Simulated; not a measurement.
Reaction (formal exchange of groups at the Al–B bond): `[CH3][AlH][B](F)[GeH3]` + `ClCCCl` → `[CH3][AlH][CH2]CCl` + `F[B](Cl)[GeH3]`

Program: an electronic-structure code. Geometries: PBE0-D4/def2-TZVP. ΔE: electronic, gas phase. CBS: MP2 limit from def2 TZ/QZ plus the TZ coupled-cluster correction, frozen cores. This one scheme is used for every species. For Ge outer-core shells are correlated without core-valence functions, which leaves a few kJ/mol of doubt a bond. Scalar relativity is left out up to krypton. One conformer a species, not always the lowest.

```csv
species,CCSD(T)/CBS(def2) energy (Eh)
`[CH3][AlH][B](F)[GeH3]`,-2484.98840
`ClCCCl`,-998.07126
`[CH3][AlH][CH2]CCl`,-820.77006
`F[B](Cl)[GeH3]`,-2662.36419
```

Task: Work out ΔE.

Result: ΔE = (-820.77006) + (-2662.36419) − (-2484.98840) − (-998.07126) = -0.07459 Eh = -195.8 kJ/mol.

Largest T1 diagnostic among the species: 0.013.

From PBE to PBE0 (25 % exact exchange), in def2-TZVPP and without D4, ΔE moves by −3.5 kJ/mol.

Wall times of runs on species here: CCSD(T)/def2-TZVPP single point (4 runs), 7 s to 5.4 min each. They ran on 2 to 4 threads of various AMD EPYC and Arm Neoverse processors (where recorded), plus one NVIDIA H100 GPU for one of the runs. Some shared hosts and GPUs; development build.
